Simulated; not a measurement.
U I, 92 electrons, occupied as [Rn] 5f3 6d1 7s2 (the NIST ground configuration). Method: non-relativistic Kohn-Sham, PBE, spin-polarised, spherical densities, point nucleus; open shells are filled with parallel spins first (spin-orbit coupling, left out, can overturn this in heavy ions); relativity is left out, which matters for an element this heavy; computed with a radial shooting solver on a logarithmic mesh with Libxc functionals.

Unscreened Slater integrals over Kohn-Sham orbitals (cm^-1). They are taken over the spin-up orbitals.

\begin{tabular}{lr}
integral & value \\ \hline
F0(7s,7s) & 42826 \\
F0(7s,6d) & 49945 \\
G2(7s,6d) & 13504 \\
F0(7s,5f) & 54885 \\
G3(7s,5f) & 2242.7 \\
F0(7s,6p) & 53275 \\
G1(7s,6p) & 3379.1 \\
F0(6d,6d) & 68620 \\
F2(6d,6d) & 35495 \\
F4(6d,6d) & 23355 \\
F0(6d,5f) & 86252 \\
F2(6d,5f) & 27515 \\
F4(6d,5f) & 14484 \\
G1(6d,5f) & 15160 \\
G3(6d,5f) & 11512 \\
G5(6d,5f) & 8715.0 \\
F0(6d,6p) & 80852 \\
F2(6d,6p) & 38430 \\
G1(6d,6p) & 43340 \\
G3(6d,6p) & 26981 \\
F0(5f,5f) & 153860 \\
F2(5f,5f) & 76488 \\
F4(5f,5f) & 49818 \\
F6(5f,5f) & 36514 \\
F0(5f,6p) & 118980 \\
F2(5f,6p) & 51425 \\
G2(5f,6p) & 32157 \\
G4(5f,6p) & 24033 \\
F0(6p,6p) & 104350 \\
F2(6p,6p) & 57171 \\
\end{tabular}

Derived for the open shells (J is the average intra-shell exchange parameter used in DFT+U). 5f: F4/F2 = 0.651, F6/F2 = 0.477, J = (286 F2 + 195 F4 + 250 F6)/6435 = 6328 cm^-1. 6d: Racah B = F2/49 - 5 F4/441 = 459.6 cm^-1, C = 35 F4/441 = 1854 cm^-1, C/B = 4.03, F4/F2 = 0.658, J = (F2 + F4)/14 = 4204 cm^-1.

The run behind this took 0.3 s of wall time on one thread (processor not recorded).
